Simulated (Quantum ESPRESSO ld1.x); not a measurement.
Bk2+, 95 electrons, occupied as [Rn] 5f9. Calculated with ld1.x of Quantum ESPRESSO 7.5: Dirac Kohn-Sham, PW91, spin-unpolarised, spherical densities, point nucleus; open shells are shared between the two j in proportion to 2j + 1.

Unscreened Slater integrals over Kohn-Sham orbitals (cm^-1). Large and small components are both included.

integral,value
"F0(5f7/2,5f7/2)",161400
"F2(5f7/2,5f7/2)",78398
"F4(5f7/2,5f7/2)",50642
"F6(5f7/2,5f7/2)",36992
"F0(5f7/2,5f5/2)",164130
"F2(5f7/2,5f5/2)",79869
"F4(5f7/2,5f5/2)",51647
"G2(5f7/2,5f5/2)",79753
"G4(5f7/2,5f5/2)",51588
"G6(5f7/2,5f5/2)",37706
"F0(5f7/2,6p3/2)",127580
"F2(5f7/2,6p3/2)",55454
"G2(5f7/2,6p3/2)",36961
"G4(5f7/2,6p3/2)",26979
"F0(5f7/2,6p1/2)",142650
"G4(5f7/2,6p1/2)",36338
"F0(5f5/2,5f5/2)",166980
"F2(5f5/2,5f5/2)",81482
"F4(5f5/2,5f5/2)",52765
"F0(5f5/2,6p3/2)",128820
"F2(5f5/2,6p3/2)",55037
"G2(5f5/2,6p3/2)",35435
"G4(5f5/2,6p3/2)",26058
"F0(5f5/2,6p1/2)",144390
"G2(5f5/2,6p1/2)",49654
"F0(6p3/2,6p3/2)",113110
"F2(6p3/2,6p3/2)",61710
"F0(6p3/2,6p1/2)",121430
"G2(6p3/2,6p1/2)",61264
"F0(6p1/2,6p1/2)",132840

The run behind this took 0.87 s of wall time on one thread (processor not recorded).
